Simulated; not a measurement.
`C[SiH2][SiH](C)F` + H₂ → `C[SiH](F)[SiH3]` + CH₄  (hydrogenolysis of the Si–C bond)

Computed with an electronic-structure code on PBE0-D4/def2-TZVP structures; ΔE is electronic, products minus reactants. CBS: MP2 limit from def2 TZ/QZ plus the TZ coupled-cluster correction, frozen cores. This one scheme is used for every species. DFT in def2-TZVPP. Each species was taken in one conformer, which may not be the lowest.

CCSD(T)/CBS gives -0.30 eV.

Problem. Another level gave -0.41 eV. Which?
A. r2SCANh-D4/def2-TZVPP
B. B97M-V/def2-TZVPP
C. CAM-B3LYP/def2-TZVPP
D. revPBE-D4/def2-TZVPP

Solution. C. CAM-B3LYP -0.41, r2SCANh-D4 -0.30, B97M-V -0.36, revPBE-D4 -0.24 eV.

Largest T1 diagnostic among the species: 0.012.

The D4 term adds +0.09 eV with B3LYP and +0.05 eV with PBE0; it sums over pairs of atoms, weighted by their polarisabilities, and B3LYP, whose exchange is more repulsive, gets the larger term. In def2-TZVPP, CCSD(T) changes the Hartree–Fock value by +0.21 eV (the triples alone add +0.04 eV) and MP2 changes it by +0.27 eV.

B3LYP here is the variant with VWN-RPA as its local correlation; programs differ in this.

CCSD(T)/CBS has its own doubt, a few kJ/mol and more with outer-core shells, so smaller differences from it don't rank the levels.

Wall-clock times of runs on species here (2 to 14 atoms): revPBE-D4/def2-TZVPP single point (4 runs), 0.1 to 1.8 s each; PBE0-D4/def2-TZVP vibrational analysis (4 runs), 0.15 s to 1.8 min each. They ran on 2 to 4 threads of AMD EPYC 9R45 or Intel Xeon Platinum 8488C (where recorded). Some hosts were shared, so the times are rough. The program was a development build.
